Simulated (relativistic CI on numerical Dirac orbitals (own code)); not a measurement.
## Energy levels of Bk XVII

Computed by Dirac-Coulomb-Breit CI, KLI orbitals optimised for each configuration, a model potential for QED, unscaled Slater integrals (own radial code, finite nucleus).

Configurations in the expansion (outside the closed core [Xe] 4f14): 5d10 5f 6s2, 5d10 6s2 6p, 5d10 5f 6s 6p, 5d10 5f3, 5d10 5f2 6s, 5d10 6s 6p2, 5d10 5f2 6p, 5d10 5f 6s 6d, 5d10 6s2 5g, 5d10 6s2 6d, 5d9 5f2 6s2, 5d10 5f 6s 6f, 5d10 6s2 7s, 5d10 5f2 6d, 5d10 5f 6p 6d, 5d10 6s2 6f, 5d10 5f 6s 6g, 5d10 6s2 7p, 5d10 6s 6p 6f, 5d10 5f2 7s, 5d10 6s 6d2, 5d10 5f 6s 7s, 5d10 5f2 5g, 5d10 5f 6p 7s, 5d10 5f2 6f, 5d10 5f 6p2, 5d10 6p3, 5d10 5g 6p2, 5d10 6p2 6d, 5d10 6s 6p 6d, 5d10 6p 6d2, 5d10 5f 6d2, 5d10 5g 6d2, 5d10 6d3, 5d10 6s 6p 7s, 5d10 6p2 7s, 5d10 6p 6d 7s, 5d10 6s 5g 6p, 5d10 5g 6p 6d, 5d10 5f 5g2, 5d10 5g2 6p, 5d10 5g3, 5d10 5g2 6d, 5d10 5f 6f2, 5d10 6p 6f2, 5d10 5g 6f2, 5d10 6d 6f2. Double excitations out of closed p, d and f shells are left out; levels of such configurations are missing from the list, as are those of other unlisted configurations, and high levels can miss mixing partners. Some configurations lack a partner that the ground configuration has and come out too high, among them 5d9 5f2 6s2, 5d10 6s2 6f, 5d10 6s2 7p, 5d10 6s2 7s.

The lowest level is 5d10 6s2 6p 2P°_1/2, with 99 % of that term; Hund's rules for 5d10 6s2 6p give 2P° with J = 1/2, in agreement.

```tsv
No.	Configuration	Term	J	E (eV)	%	Landé g	Lifetime (s)
1	5d10 6s2 6p	2P°	1/2	0.0000	99	0.664	
2	5d10 5f 6s2	2F°	5/2	1.3551	99	0.855	
3	5d10 5f 6s2	2F°	7/2	3.5666	99	1.142	1.53e-02
4	5d10 6s2 6p	2P°	3/2	24.8119	99	1.333	1.05e-05
5	5d10 5f 6s 6p	4G	5/2	25.6607	62	0.736	5.68e-09
6	5d10 5f 6s 6p	4G	7/2	27.4334	51	1.037	6.91e-10
7	5d10 5f 6s 6p	4F	3/2	27.6536	44	0.583	6.98e-10
8	6s 6p2(3P)	4P	1/2	28.0200	56	2.245	1.96e-10
9	5f2(3H) 6s	4H	7/2	28.1353	72	0.763	3.17e-09
10	5d10 5f 6s 6p	4D	5/2	28.1890	19	1.042	4.75e-10
11	5d10 5f 6s 6p	4D	7/2	28.5840	31	1.129	1.36e-09
12	5f2(3H) 6s	4H	9/2	28.7371	56	1.030	3.92e-09
13	5f2(3H) 6s	4H	9/2	29.6994	29	1.137	8.80e-10
14	5f2(3F) 6s	4F	3/2	30.0442	72	0.470	1.65e-09
15	5f2(3H) 6s	4H	11/2	30.3647	95	1.129	1.53e-02
16	5f2(3F) 6s	4F	5/2	30.4035	76	1.047	2.47e-09
17	5d10 5f 6s 6p	2G	7/2	30.7036	30	1.025	5.09e-10
18	5d10 5f 6s 6p	2F	5/2	30.8665	36	1.019	5.03e-10
19	5f2(3F) 6s	4F	7/2	31.1852	90	1.221	1.06e-06
20	5f2(3H) 6s	2H	9/2	31.6186	49	1.030	2.13e-09
21	5f2(3H) 6s	4H	13/2	31.7221	95	1.221	2.69e-02
22	5f2(3F) 6s	4F	9/2	32.0933	51	1.172	2.76e-09
23	5f2(3F) 6s	2F	5/2	32.7868	44	1.037	1.97e-09
24	5f2(1G) 6s	2G	7/2	33.0407	48	0.963	7.86e-10
25	5f2(3P) 6s	4P	1/2	33.6036	90	2.600	1.56e-09
26	5f2(1G) 6s	2G	9/2	33.6660	60	1.154	1.89e-08
27	5f2(3H) 6s	2H	11/2	33.6956	72	1.048	2.04e-02
28	5f2(3P) 6s	4P	3/2	33.7058	66	1.413	3.00e-08
29	5f2(3P) 6s	4P	5/2	33.7064	46	1.264	1.12e-07
30	5f2(1D) 6s	2D	3/2	34.5067	47	1.159	1.44e-08
31	5f2(3F) 6s	2F	7/2	34.9116	78	1.099	9.36e-08
32	5f2(1I) 6s	2I	13/2	35.0646	94	1.084	1.02e-02
33	5f2(1I) 6s	2I	11/2	35.3350	74	0.965	7.04e-03
34	5f2(1D) 6s	2D	5/2	35.9749	51	1.348	1.72e-08
35	5f2(3P) 6s	2P	1/2	36.1630	93	0.774	3.67e-07
36	5f2(3P) 6s	2P	3/2	37.4990	82	1.251	5.21e-07
37	5f2(1S) 6s	2S	1/2	41.1832	89	1.970	4.07e-09
38	6s 6p2(3P)	4P	3/2	48.9574	89	1.634	7.34e-10
39	5d10 5f 6s 6p	4F	7/2	50.2625	44	1.142	1.05e-09
40	5d10 5f 6s 6p	4F	5/2	50.3757	40	1.087	5.42e-10
41	5d10 5f 6s 6p	4G	9/2	51.2124	52	1.229	2.90e-08
42	5d10 5f 6s 6p	4D	3/2	51.3574	60	0.946	3.43e-10
43	6s 6p2(1D)	2D	5/2	51.9204	42	1.320	1.91e-10
44	5d10 5f 6s 6p	4D	1/2	52.0179	100	-0.003	1.38e-08
45	5d10 5f 6s 6p	4G	11/2	52.8268	100	1.272	1.24e-05
46	5d10 5f 6s 6p	2F	7/2	53.1355	42	1.211	6.27e-10
47	5d10 5f 6s 6p	2F	5/2	53.6124	51	1.027	3.65e-11
48	5d10 5f 6s 6p	2G	9/2	53.8954	75	1.163	9.38e-10
49	5d10 5f 6s 6p	2D	3/2	54.2732	32	0.954	2.45e-11
50	5d10 5f 6s 6p	2F	5/2	55.6575	53	1.013	2.27e-11
51	5d10 5f 6s 6p	2G	7/2	55.7945	65	0.961	1.37e-11
52	5f2(3H) 6p	4I°	9/2	56.0274	40	0.795	1.62e-10
53	5d10 5f 6s 6p	2D	3/2	56.5258	57	0.827	2.01e-11
54	6s 6p2(3P)	2P	1/2	56.8615	71	1.205	7.19e-12
55	5d10 5f3	4I°	9/2	56.9475	47	0.811	2.52e-10
56	5f2(3F) 6p	4G°	5/2	57.1390	32	0.766	8.16e-11
57	5d10 5f 6s 6p	2D	3/2	57.2667	68	0.850	2.90e-11
58	5d10 5f 6s 6p	2F	7/2	57.2810	59	1.086	1.47e-11
59	5f2(3F) 6p	2D°	3/2	57.3087	22	0.820	2.14e-10
60	5d10 5f 6s 6p	2G	9/2	57.8712	83	1.127	1.36e-11
61	5f2(3H) 6p	4H°	7/2	58.1311	39	0.841	8.70e-11
62	5d10 5f3	4I°	11/2	58.1328	75	0.982	6.34e-10
63	5d10 5f 6s 6p	2D	5/2	58.5681	78	1.191	1.62e-11
64	5f2(3F) 6p	4G°	5/2	58.9206	23	0.911	1.03e-10
65	5d10 5f3	2G°	9/2	59.0175	17	1.016	2.16e-10
66	5f2(3F) 6p	4G°	7/2	59.1365	31	1.038	1.31e-10
67	5f2(3H) 6p	4I°	11/2	59.2076	41	0.993	1.21e-10
68	5d10 5f3	4S°	3/2	59.2872	37	1.460	3.39e-10
69	5f2(3H) 6p	4H°	9/2	59.4372	30	1.035	1.12e-10
70	5d10 5f3	4I°	13/2	59.5512	81	1.080	3.04e-09
```

Energies count from the lowest computed level; ° marks odd parity; lifetimes are radiative, by E1, M1, E2, M2, E3 decay to levels of this space only; some are left blank where a channel outside the calculation adds to the decay or the decay crosses a small, uncertain gap. Percentages are summed over parent terms; the parents shown are those of the largest component, closed shells are left out there.

The mean weight of the leading LS term, summed over parents, in these 70 levels is 60 %, and that of the leading jj configuration (from the same eigenvectors) 75 %, so jj coupling describes them better and the LS labels are nominal.

At this charge transitions that keep the count of f electrons are usually good to a few per cent. Terms inside the open d or f shell come out 10 to 20 % too wide with unscaled integrals. Levels that differ in their count of f electrons can be misplaced by several ten thousand cm⁻¹, since the correlation energy of f electrons is missing or only estimated; rates across such gaps can be off by orders of magnitude. The computed lowest level isn't the tabulated ground level, which NIST ASD gives as 5f 2F°5/2; for such ions that label comes from theory and may be the wrong one.

LS names give the leading component of a level, which can be under half, so a name can repeat, a term be missing and a line seem to break the LS rules.

Time and hardware: the run behind this needed 10 s of wall time on one thread of Intel Xeon Platinum 8259CL (Skylake/Cascade Lake). The host was shared with other jobs, which can slow a run.
